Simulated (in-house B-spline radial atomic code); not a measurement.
Settings and results of a run for Hs²⁺. Computed with a radial B-spline atomic code at the basis-set limit: Dirac-Kohn-Sham PBE0, spherical fractional occupations, Fermi nucleus of rms radius 5.96664 fm.

Command:
```bash
python run_scf.py task.json out
```
Settings (nuclear radius in fm, mass in u):
```
Z                108
configuration    [Rn] 5f14 6d5 7s1
hamiltonian      dirac
method           pbe0
spin_polarised   False
nucleus          fermi
rms_radius       5.96664
atomic_mass      269.13365
speed_of_light   137.035999084
```

Output (hartree, bohr):
```
 radial grid: 80 intervals, B-splines of order 8, outer radius 60 bohr

 iter        energy (Eh)    residual
    1      -42849.280286    3.26e+00
    2      -42855.044954    3.55e-01
    3      -42855.764358    1.14e-01
    4      -42855.820875    4.59e-02
    5      -42855.825407    1.10e-02
    6      -42855.826286    2.32e-03
    7      -42855.826332    4.59e-04
    8      -42855.826338    5.85e-05
    9      -42855.826339    4.62e-06
   10      -42855.826339    1.06e-07

 total energy                    -42855.82634
 kinetic                           58820.1342
 electron-nucleus                -116436.9994
 Hartree                           15408.7981
 exact exchange                     -156.9628
 exchange-correlation               -490.7966

 first-order corrections (not in the total)
   Gaunt                            76.9035
   retardation                      -7.8734
   frequency dependence             -2.1488
   self-energy                      71.6395
   Uehling                         -23.7882
   Wichmann-Kroll                    1.4685
   recoil                            0.0441

 orbital      occ     eigenvalue          <r>       <r^2>       <1/r>     <1/r^2>     <1/r^3>       r_max    small
 1s1/2      2.000     -6385.0087    0.0105204 0.000160116     169.828     91987.2           -    0.005812  1.88e-01
 2s1/2      2.000     -1277.0005    0.0431877  0.00228881     44.8942     17396.4           -     0.03714  4.59e-02
 2p1/2      2.000     -1241.2782    0.0338797  0.00149863      45.257     6159.79           -     0.02483  4.64e-02
 2p3/2      4.000      -916.6488    0.0465516  0.00264765     27.5184     1048.31     64318.5     0.03612  3.59e-02
 3s1/2      2.000      -339.8525     0.113863   0.0150254     15.8844     4235.85           -      0.1064  1.61e-02
 3p1/2      2.000      -322.7252     0.105644   0.0131984     15.8784     1586.18           -     0.09712  1.61e-02
 3p3/2      4.000      -244.7559     0.128208   0.0191668     11.1598     275.068     17181.4      0.1191  1.30e-02
 3d3/2      4.000      -218.0540     0.109529   0.0140958     11.0562     155.596        3101     0.09033  1.29e-02
 3d5/2      6.000      -204.1440     0.115792   0.0156261     10.2987     130.522     2131.55     0.09581  1.22e-02
 4s1/2      2.000       -95.8345     0.244646   0.0677977     6.77739     1221.19           -      0.2356  6.18e-03
 4p1/2      2.000       -87.5796     0.240507   0.0660986     6.68977     455.777           -        0.23  6.10e-03
 4p3/2      4.000       -65.6467     0.281977   0.0903984     5.09205     81.1643     4952.98      0.2704  4.93e-03
 4d3/2      4.000       -52.7715     0.273968   0.0864758     4.92099     44.6581     868.469      0.2566  4.69e-03
 4d5/2      6.000       -49.0889     0.285313   0.0935537     4.65157     37.6085     576.728      0.2672  4.44e-03
 5s1/2      2.000       -24.4745     0.489091    0.267748     3.10581     355.329           -      0.4725  2.26e-03
 5p1/2      2.000       -20.8606     0.499185    0.280177     2.99956     128.418           -      0.4784  2.15e-03
 5p3/2      4.000       -14.8008     0.582628    0.381109     2.38381     23.0762     1352.28      0.5556  1.69e-03
 4f5/2      6.000       -32.1588     0.265313   0.0813744     4.42876     23.5367     154.573      0.2199  4.08e-03
 4f7/2      8.000       -31.0959     0.270634    0.084517     4.32818      22.352     141.017      0.2244  3.98e-03
 5d3/2      4.000        -9.5141     0.623092    0.440359      2.1731     11.6563     210.379      0.5786  1.45e-03
 5d5/2      6.000        -8.6334     0.649468     0.47824     2.06235     9.77983      136.59      0.6014  1.35e-03
 6s1/2      2.000        -4.7060      1.03034     1.18449     1.34383     81.0358           -      0.9578  6.21e-04
 6p1/2      2.000        -3.4672      1.11252     1.38756     1.22978     26.2765           -       1.015  5.32e-04
 6p3/2      4.000        -2.3145      1.35396     2.05661    0.962992     4.32581     234.568       1.215  3.59e-04
 5f5/2      6.000        -2.5063      0.79126    0.734804     1.64967     4.59064     24.9614      0.6642  9.11e-04
 5f7/2      8.000        -2.3389      0.81155    0.773924     1.60531      4.3063     22.2474      0.6779  8.72e-04
 6d3/2      2.000        -0.8978      1.83083     3.85101    0.700817     1.40726     20.9891       1.513  1.90e-04
 6d5/2      3.000        -0.8180      1.94782     4.36015    0.654279     1.13313     12.6972       1.604  1.66e-04
 7s1/2      1.000        -0.8699      2.51837      7.0801    0.507378     11.6649           -        2.25  1.04e-04
```

Run time, properties included: 2.9 s on 1 thread of AMD EPYC 9R45 96-Core Processor, on a shared host.

For the Dirac Hamiltonian the kinetic term is c α·p + (β - 1)c².

Caution: exact exchange at fractional occupations of open shells leaves self-interaction of up to several eV.
